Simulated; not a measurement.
```yaml
crystal:
  periodic: [false, false, false]
  atoms:
    - {symbol: As, position_ang: [-1.305010, -1.306965, 1.047119]}
    - {symbol: Ge, position_ang: [1.644646, -1.577889, -1.621648]}
    - {symbol: Ge, position_ang: [-1.579870, 1.634840, -1.625362]}
    - {symbol: Ge, position_ang: [1.446142, 1.452628, 1.088852]}
    - {symbol: Ge, position_ang: [-2.876149, 0.049106, -0.284140]}
    - {symbol: Ge, position_ang: [0.053405, -2.874036, -0.286578]}
    - {symbol: Ge, position_ang: [0.067180, 0.067792, 2.563020]}
    - {symbol: Ge, position_ang: [2.902259, -0.016345, -0.221271]}
    - {symbol: Ge, position_ang: [-0.027228, 2.901975, -0.223875]}
    - {symbol: H, position_ang: [-2.182353, -2.187425, 1.931766]}
    - {symbol: H, position_ang: [0.826786, -0.857850, -2.724350]}
    - {symbol: H, position_ang: [2.580081, -2.634160, -2.265247]}
    - {symbol: H, position_ang: [-2.635008, 2.563788, -2.279950]}
    - {symbol: H, position_ang: [-0.852738, 0.811431, -2.719199]}
    - {symbol: H, position_ang: [2.308575, 2.318789, 2.052504]}
    - {symbol: H, position_ang: [-3.674002, -1.025961, -1.064723]}
    - {symbol: H, position_ang: [-3.750684, 0.690046, 0.823574]}
    - {symbol: H, position_ang: [-1.020655, -3.668304, -1.072243]}
    - {symbol: H, position_ang: [0.690580, -3.752996, 0.819807]}
    - {symbol: H, position_ang: [0.813356, -0.995573, 3.408348]}
    - {symbol: H, position_ang: [-0.997660, 0.809030, 3.410804]}
    - {symbol: H, position_ang: [3.779301, -0.836150, 0.761109]}
    - {symbol: H, position_ang: [3.799731, 0.855702, -1.136971]}
    - {symbol: H, position_ang: [-0.853164, 3.775268, 0.756709]}
    - {symbol: H, position_ang: [0.842459, 3.803257, -1.138066]}
basis:
  gaussian: {orbitals: def2-TZVP, initial_orbitals: start.molden}
total_charge: 1
hamiltonian: {xc: pbe0, dispersion: d4}
scf: {omitted_lower_state_checks: [starts]}
output: {orbitals: {seedname: orbitals}}
```

The file start.molden holds the orbitals of an earlier run on this structure, at another level or in another basis.

```sh
$ dft run in.yaml --threads 4 --pin off --events-out ev --progress --plain --max-ram 6963MiB
```

Q: Does this run fit into the memory that it is given?

A: No. It has 528 basis functions, and the program plans for 10 GiB where 7 GiB are given.

Run time: the PBE0-D4/def2-TZVP single point behind this (25 atoms in its input) lasted 8.5 s of wall time on 4 threads of Intel Xeon 6975P-C. The host was shared, so the time is rough. The program was a development build.
